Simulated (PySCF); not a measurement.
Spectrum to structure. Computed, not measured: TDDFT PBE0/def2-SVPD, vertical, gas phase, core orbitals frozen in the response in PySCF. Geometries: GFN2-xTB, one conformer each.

```csv
state,λ (nm),f
S1,204.0,0.0001
S2,196.4,0.260
S3,187.4,0.0059
S4,178.4,0.0090
S5,172.8,0.0095
S6,170.5,0.045
S7,167.7,0.018
S8,166.7,0.0047
```

Orbital energies (eV): HOMO-3 -8.96, HOMO-2 -8.31, HOMO-1 -8.25, HOMO -7.51, LUMO -0.30, LUMO+1 0.21, LUMO+2 0.71.

**Question.** Which candidate is it? All have the formula C4H9N3Si.
A. `[H]/N=C\CNC[SiH2]C#N`
B. `CCC1=NN([SiH3])N=C1`
C. `C[SiH](C)n1ccnn1`

**Answer.** B. Its S1, at 6.08 eV, is the highest among the candidates; the nearest of the others has S1 at 5.54 eV. S1 is HOMO-1→LUMO (98%). Löwdin shares by element: HOMO carbon 41% or more, nitrogen 33% or more (atoms not listed hold the other 26%); LUMO nitrogen 62%, carbon 11% or more (atoms not listed hold the other 27%). At the same level the other candidates give, for their lowest levels:
- `C[SiH](C)n1ccnn1`: 224 nm (f 0.005); 190 nm (f 0.061); 178 nm (f 0.003); 175 nm (f 0.012); 174 nm (f 0.011); T1 4.60 eV; HOMO -7.45, LUMO -0.15 eV
- `[H]/N=C\CNC[SiH2]C#N`: 237 nm (f 0.004); 218 nm (f 0.008); 211 nm (f 0.007); 202 nm (f 0.004); 196 nm (f 0.007); T1 4.37 eV; HOMO -7.41, LUMO -0.65 eV

Conformer computed: `[CH3:1][CH2:2][c:3]1[cH:4][n:5][n:6]([SiH3:7])[n:8]1`: C1–C2–C3–C4 70°.
Triplets come from the Tamm–Dancoff approximation.

Timing: 3 timed runs behind this (TDDFT PBE0/def2-SVPD; inputs of 17 atoms) needed 45 s to 2.4 min of wall time each, on one thread of Arm Neoverse V2 or Intel Xeon Platinum 8488C (where recorded). Some hosts were shared, so the times are rough.
